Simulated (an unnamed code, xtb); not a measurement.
System: WH$_{2}$, net charge 0, triplet state. The spin state was set by rule; other spins were not relaxed. The HF, DFT and MP2 runs are unrestricted and heavily spin-contaminated (⟨S²⟩ of 2.9 to 3.0, against 2 for a pure triplet), so their geometries belong to a broken-symmetry state with much quintet character. SMILES: [WH2]

Atoms: W1, H2, H3. Bonds: W1-H2, W1-H3.

Optimised bond lengths (Å) and angles (degrees) at several levels: GFN-FF with xtb; GFN1-xTB with xtb; HF/def2-TZVP with the unnamed code; PBE/def2-TZVP with the unnamed code; r2SCAN/def2-TZVP with the unnamed code; B3LYP-D3(BJ)/def2-TZVP with the unnamed code; MP2/def2-TZVP with the unnamed code.

```
coordinate  GFN-FF  GFN1-xTB  HF/def2-TZVP  PBE/def2-TZVP  r2SCAN/def2-TZVP  B3LYP-D3(BJ)/def2-TZVP  MP2/def2-TZVP
----------  ------  --------  ------------  -------------  ----------------  ----------------------  -------------
W1-H2        1.615     1.676         1.746          1.707             1.702                     ___          1.706
H2-W1-H3     122.6     115.0         122.7          117.7             115.5                     ___          118.8
```

Fill in the missing entries.


- W1-H2, B3LYP-D3(BJ)/def2-TZVP: 1.709
- H2-W1-H3, B3LYP-D3(BJ)/def2-TZVP: 117.6
